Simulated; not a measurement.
At IV, 82 electrons, occupied as [Hg] 6p2. Calculated with a radial shooting solver on a logarithmic mesh with Libxc functionals: scalar-relativistic Kohn-Sham, PW91, spin-polarised, spherical densities, point nucleus; open shells are filled with parallel spins first (spin-orbit coupling, left out, can overturn this in heavy ions).

Normalised radial functions P(r) = r R(r), r in bohr:

```
   r/bohr * 5d up, o 6p up, + 6p down (the largest magnitude, 1.07, reaches the edge; | marks zero, & curves that meet)
 0.003053                             &
 0.004138                             &
 0.005564                             *&
  0.00748                             *&
  0.01014                             *&
  0.01363                             * &
  0.01832                             |*&
  0.02483                             |* &
  0.03339                             |  &
  0.04489                             |  & *
  0.06084                             |&     *
   0.0818                           & |         *
     0.11                         &   |        *
    0.149                         &   |   *
   0.2004                        *    |&
   0.2694                *            |     &
   0.3651                 *           |    &
   0.4909                          &  *
     0.66                   &         |                *
   0.8945                      &      |                          *
    1.203                             |     &                 *
    1.617                             |              * &
    2.191                             |     *            +o
    2.946                             | *          &
    3.961                             *     &
    5.368                             *&
    7.217                             &
```

5d up: eigenvalue -69.786 eV, 2 radial nodes at r = 0.174, 0.490 bohr, <r> = 1.12 bohr, 90 % of the charge inside 1.66 bohr. 6p up: eigenvalue -33.171 eV, 4 radial nodes at r = 0.0660, 0.189, 0.444, 1.06 bohr, <r> = 2.25 bohr, 90 % of the charge inside 3.22 bohr. 6p down (empty): eigenvalue -31.393 eV, 4 radial nodes at r = 0.0660, 0.189, 0.444, 1.06 bohr, <r> = 2.26 bohr, 90 % of the charge inside 3.26 bohr.

Run time: the run behind this took 0.5 s of wall time on one thread (processor not recorded).
